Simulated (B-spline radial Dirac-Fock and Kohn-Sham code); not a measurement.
**X-ray form factors of einsteinium in several charge states**

These are calculated numbers from a B-spline atomic structure program; the model is Dirac-Fock densities.

Configurations: Es⁷⁵⁺ [Ar] 3d6; Es⁷⁷⁺ [Ar] 3d4; Es⁷⁸⁺ [Ar] 3d3; Es⁷⁹⁺ [Ar] 3d2. The first column is f₀ of Es⁷⁵⁺, the others are differences from it.

| s (Å⁻¹) | Es⁷⁵⁺ | Δ Es⁷⁷⁺ | Δ Es⁷⁸⁺ | Δ Es⁷⁹⁺ |
| --- | --- | --- | --- | --- |
| 0 | 24.000 | -2.000 | -3.000 | -4.000 |
| 0.1 | 23.979 | -1.997 | -2.996 | -3.995 |
| 0.2 | 23.918 | -1.989 | -2.984 | -3.979 |
| 0.3 | 23.816 | -1.976 | -2.964 | -3.952 |
| 0.4 | 23.675 | -1.957 | -2.936 | -3.916 |
| 0.5 | 23.495 | -1.933 | -2.901 | -3.869 |
| 0.7 | 23.024 | -1.871 | -2.809 | -3.748 |
| 0.9 | 22.417 | -1.792 | -2.691 | -3.592 |
| 1.1 | 21.690 | -1.697 | -2.550 | -3.406 |
| 1.4 | 20.417 | -1.533 | -2.306 | -3.083 |
